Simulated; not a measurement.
The nobelium ion No22+, 80 electrons, occupied as [Hg].

All-electron calculation, Dirac Kohn-Sham, PBE, spin-unpolarised, spherical densities, point nucleus. Program: a radial shooting solver on a logarithmic mesh with Libxc functionals.

Energy parts (hartree):
part                       energy
total                 -36647.0785
kinetic                48379.8254
electron-nucleus      -96277.1288
Hartree                11811.8775
exchange-correlation    -561.6526

Orbitals (lengths in bohr, moments of r in powers of bohr):
| orbital | occ. | eigenvalue (hartree) | <r^2> | <r> |
|---|---|---|---|---|
| 1s1/2 | 2 | -5532.130 | 0.0001916 | 0.01157 |
| 2s1/2 | 2 | -1092.066 | 0.002774 | 0.04771 |
| 2p1/2 | 2 | -1056.162 | 0.001864 | 0.03802 |
| 2p3/2 | 4 | -817.3340 | 0.003020 | 0.04975 |
| 3s1/2 | 2 | -299.0157 | 0.01808 | 0.1251 |
| 3p1/2 | 2 | -282.8855 | 0.01607 | 0.1168 |
| 3p3/2 | 4 | -226.3404 | 0.02208 | 0.1377 |
| 3d3/2 | 4 | -202.2500 | 0.01635 | 0.1180 |
| 3d5/2 | 6 | -191.5941 | 0.01791 | 0.1239 |
| 4s1/2 | 2 | -94.66476 | 0.08187 | 0.2690 |
| 4p1/2 | 2 | -87.22377 | 0.08066 | 0.2659 |
| 4p3/2 | 4 | -71.63885 | 0.1057 | 0.3050 |
| 4d3/2 | 4 | -60.28142 | 0.1021 | 0.2978 |
| 4d5/2 | 6 | -57.54590 | 0.1095 | 0.3088 |
| 4f5/2 | 6 | -42.63450 | 0.09710 | 0.2896 |
| 4f7/2 | 8 | -41.85885 | 0.1004 | 0.2947 |
| 5s1/2 | 2 | -36.14219 | 0.3184 | 0.5340 |
| 5p1/2 | 2 | -32.98469 | 0.3344 | 0.5462 |
| 5p3/2 | 4 | -28.56117 | 0.4239 | 0.6157 |
| 5d3/2 | 4 | -23.89249 | 0.4733 | 0.6484 |
| 5d5/2 | 6 | -23.17155 | 0.5013 | 0.6675 |
| 6s1/2 | 2 | -18.05027 | 1.037 | 0.9670 |
| 6p1/2 | 0 | -16.70726 | 1.119 | 1.004 |
| 6p3/2 | 0 | -15.15335 | 1.352 | 1.104 |
| 7s1/2 | 0 | -10.98785 | 2.634 | 1.542 |

The highest occupied level is 6s1/2 at -491.17 eV. For comparison, the ionisation energy in NIST's Atomic Spectra Database is 496 eV (theoretical). In exact Kohn-Sham theory the highest level is minus the ionisation energy, but local and semilocal functionals leave it too shallow, through self-interaction and a potential that decays too fast; potentials with the right tail come closer.

The run behind this took 0.2 s of wall time on one thread (processor not recorded).
